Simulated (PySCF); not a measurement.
## Cost of excited-state runs on `O=C[C@@]12CCC[C@@H]1C2`, C$_{7}$H$_{10}$O

Cartesian coordinates in Å; atom numbers follow the order of the lines, from 1:
```xyz
18

O     2.2532   -1.8205    1.0619
C     2.0489   -0.7522    0.5447
C     0.7779   -0.3105   -0.0274
C    -0.4108   -1.2518    0.0023
C    -1.6439   -0.3476   -0.1191
C    -1.2258    1.0042    0.4750
C     0.2625    1.1006    0.2302
C     0.7817    0.7435   -1.1147
H     2.8546    0.0093    0.4715
H    -0.3657   -1.9924   -0.7963
H    -0.4027   -1.7849    0.9544
H    -1.9175   -0.2251   -1.1674
H    -2.5052   -0.7670    0.3983
H    -1.4099    1.0227    1.5506
H    -1.7717    1.8331    0.0228
H     0.8280    1.7873    0.8437
H     1.7415    1.1445   -1.4059
H     0.0962    0.6131   -1.9360
```

PySCF with density fitting, on 1 thread of an Arm Neoverse V2, shared host. Command: `OMP_NUM_THREADS=1 python excited_run.py task.json out`

Question: How long does this run take, and how much memory?
- circular dichroism and optical rotation, wB97X-D/def2-SVPD; 16 states

Answer: 
| run | level | basis functions | wall time | peak memory (GiB) |
| --- | --- | --- | --- | --- |
| circular dichroism and optical rotation | wB97X-D/def2-SVPD | 243 | 2.2 min | 1.1 |

Times from a shared host are rough.
